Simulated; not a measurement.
Reactions of `[SH][Ga]([SH])[Br]`.

Computed with an electronic-structure code on PBE0-D4/def2-TZVP structures; ΔE is electronic, products minus reactants. CCSD(T)/CBS adds triple-zeta CCSD(T) − MP2 to the extrapolated MP2 energy (def2 sets, frozen cores). This one scheme is used for every species. Functionals use def2-TZVPP. For Br, Ga outer-core shells are correlated without core-valence functions, which leaves a few kJ/mol of doubt a bond. Scalar relativity is left out up to krypton. One conformer a species, not always the lowest.

```tsv
reaction	CCSD(T)/CBS(def2) (eV)
`[SH][Ga]([SH])[Br]` + CH₃OH → `C[O][Ga]([SH])[Br]` + H₂S	0.36
`[SH][Ga]([SH])[Br]` + `CCC` → `C[CH](C)[Ga]([SH])[SH]` + HBr	1.44
`[SH][Ga]([SH])[Br]` + `CB(C)[SiH3]` → `[CH3][Ga]([SH])[Br]` + `CB([SiH3])S`	?
`[SH][Ga]([SH])[Br]` + H₂O → `[OH][Ga]([SH])[Br]` + H₂S	0.44
```

Question: Fill in the missing values. (Best estimate.)

Answer: the program gave: `[SH][Ga]([SH])[Br]` + `CB(C)[SiH3]` → `[CH3][Ga]([SH])[Br]` + `CB([SiH3])S`: -0.11 eV.

Largest T1 diagnostic: 0.014, for `CB([SiH3])S`.

Wall times of runs on species here: PBE0-D4/def2-TZVP vibrational analysis (11 runs), 0.8 s to 3.3 min each. They ran on 2 to 4 threads of various AMD EPYC, Arm Neoverse and Intel Xeon processors (where recorded), plus one NVIDIA H100 GPU for 2 of the runs. Some shared hosts and GPUs; development build.
